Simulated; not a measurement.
Neutral oganesson, 118 electrons, occupied as [Rn] 5f14 6d10 7p6 6f2 (a chosen configuration; the ground configuration is not known). Calculated with a radial shooting solver on a logarithmic mesh with Libxc functionals: scalar-relativistic Kohn-Sham, SOGGA, spin-unpolarised, spherical densities, finite nucleus; Fermi nuclear charge, rms radius 6.14 fm (estimated from 0.836 A^(1/3) + 0.57 fm).

Normalised radial functions P(r) = r R(r), r in bohr:

r              5f       6d       7p
0.001497   0.0000   0.0001   0.0060
0.002559   0.0000   0.0005   0.0130
0.004409   0.0000   0.0021   0.0275
0.007535   0.0003   0.0080   0.0533
0.01288    0.0021   0.0281   0.0885
0.02201    0.0127   0.0869   0.1042
0.03792    0.0674   0.2103   0.0280
0.06481    0.2693   0.2909  -0.1240
0.1108     0.6915  -0.0047  -0.0384
0.1909     0.7474  -0.3900   0.1884
0.3262    -0.5078   0.2873  -0.1985
0.5575    -1.4466   0.2977   0.0465
0.9529    -0.6795  -0.9330   0.3146
1.642     -0.0746  -0.7230  -0.5884
2.806     -0.0013  -0.1225  -0.6269
4.796     0.0000  -0.0035  -0.1319
8.263     0.0000  0.0000  -0.0045
14.12     0.0000  0.0000  0.0000
24.14      0.0000  0.0000  0.0000

5f: eigenvalue -168.71 eV, 1 radial node at r = 0.275 bohr, <r> = 0.611 bohr, 90 % of the charge inside 0.908 bohr. 6d: eigenvalue -48.979 eV, 3 radial nodes at r = 0.110, 0.277, 0.633 bohr, <r> = 1.28 bohr, 90 % of the charge inside 1.85 bohr. 7p: eigenvalue -16.109 eV, 5 radial nodes at r = 0.0420, 0.119, 0.262, 0.539, 1.17 bohr, <r> = 2.42 bohr, 90 % of the charge inside 3.47 bohr.

Empty levels of this run are not shown, since the potential may be unsettled where no density lies.

The calculation behind this needed 0.44 s of wall time on one thread (processor not recorded).
